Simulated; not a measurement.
Neutral thorium, 90 electrons, occupied as [Rn] 6d2 7s2 (the NIST ground configuration). Method: Dirac Kohn-Sham, LDA (Slater exchange, Perdew-Zunger correlation), spin-unpolarised, spherical densities, point nucleus; open shells are shared between the two j in proportion to 2j + 1; computed with a radial shooting solver on a logarithmic mesh with Libxc functionals.

Normalised radial functions P(r) = r R(r) (large component), r in bohr:

```
   r/bohr * 6p1/2, o 6p3/2, + 6d5/2 (the largest magnitude, 0.882, reaches the edge; | marks zero, & curves that meet)
 0.001061                             &
 0.001715                             &
 0.002772                             &*
 0.004444                             &*
 0.007182                             +o*
  0.01161                             + o*
  0.01876                             +   o*
  0.03031                             |+   &
  0.04899                             |*+o
  0.07917                        * o  |   +
   0.1269                       o*    |  +
   0.2051                          +  |   o  *
   0.3315                        +    |    *  o
   0.5357               *  o          |    +
   0.8657                       o     |*     +
    1.399                      +      |                     o    *
    2.261           +                 |                 *  o
    3.625              +              |   * o
    5.858                       +     &
    9.467                            +&
```

6p1/2: eigenvalue -29.373 eV, 4 radial nodes at r = 0.0543, 0.160, 0.375, 0.858 bohr, <r> = 1.72 bohr, 90 % of the charge inside 2.47 bohr. 6p3/2: eigenvalue -21.434 eV, 4 radial nodes at r = 0.0640, 0.180, 0.416, 0.953 bohr, <r> = 1.95 bohr, 90 % of the charge inside 2.81 bohr. 6d5/2: eigenvalue -3.006 eV, 3 radial nodes at r = 0.162, 0.436, 1.14 bohr, <r> = 3.23 bohr, 90 % of the charge inside 5.02 bohr.

Timing: the run behind this took 0.23 s on one thread (processor not recorded).
